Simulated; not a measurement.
Input file for CH₅ClGeS (`[CH3][GeH]([SH])[Cl]`):

```yaml
crystal:
  periodic: [false, false, false]
  atoms:
    - {symbol: C, position_ang: [-0.669860, 0.875547, -0.557620]}
    - {symbol: Ge, position_ang: [-0.115167, -0.709043, 0.410344]}
    - {symbol: S, position_ang: [1.778603, -0.399068, 1.510726]}
    - {symbol: Cl, position_ang: [0.133964, -2.275678, -1.063211]}
    - {symbol: H, position_ang: [-0.820286, 1.699329, 0.140973]}
    - {symbol: H, position_ang: [-1.598956, 0.670965, -1.090544]}
    - {symbol: H, position_ang: [0.100045, 1.149359, -1.279203]}
    - {symbol: H, position_ang: [-1.118727, -1.232603, 1.445108]}
    - {symbol: H, position_ang: [2.398984, 0.174890, 0.466326]}
basis:
  gaussian: {orbitals: def2-SVP}
correlation: {method: ccsd_t}
```

```sh
$ dft run in.yaml --threads 2 --pin off --events-out ev --progress --plain --max-ram 22528MiB --backend cpu
```

Output of the program, abridged:

```
Functional definition: HF
1040 factors; integrals over basis functions are off by at most 1.3e-3 eV
mean field evaluation 1: about -80889.1729 eV, gradient 2.5e1 eV
mean field evaluation 2: about -80889.2058 eV, gradient 2.5e1 eV
mean field evaluation 4: about -80891.1582 eV, gradient 3.0e0 eV
mean field evaluation 8: about -80891.1877 eV, gradient 1.6e-4 eV
mean field -80891.18766837 eV, -2972.6963167964 hartree, gradient 6.3e-6 eV, S^2 0.000000; 0 other end points of the search recorded, 0 dependent functions left out
20 core orbitals not correlated: weight in the atoms' cores, before any rotation towards them, 1.000 or more for the frozen orbitals, at most 0.000 for the correlated occupied ones
reference -80891.18766837 eV, -2972.6963167964 hartree; 18, 18 occupied and 69, 69 virtual orbitals, 1040 factors
second order -17.34540844 eV of doubles, -0.00000000 eV of singles
cycle   1  -17.98123219 eV  change   -6.4e-1 eV  update   8.9e-2
cycle   2  -18.47061286 eV  change   -4.9e-1 eV  update   2.6e-2
cycle   3  -18.52851073 eV  change   -5.8e-2 eV  update   1.0e-2
cycle   4  -18.52737944 eV  change    1.1e-3 eV  update   2.2e-3
cycle   5  -18.52716209 eV  change    2.2e-4 eV  update   6.2e-4
cycle   6  -18.52685081 eV  change    3.1e-4 eV  update   1.9e-4
cycle   7  -18.52685012 eV  change    6.9e-7 eV  update   6.3e-5
cycle   8  -18.52686196 eV  change   -1.2e-5 eV  update   2.2e-5
perturbative correction -0.50701762 eV, -0.0186325539 hartree
Total energy: -80910.22154796 eV, -2973.3957989695 hartree
```

It took 8.1 s on 2 threads of an AMD EPYC 7R13 on a shared host, with 0.48 GiB of host memory at the peak.

The correlation energy is -19.034 eV, 2.7 % of it from (T); the T1 diagnostic reads 0.0090.
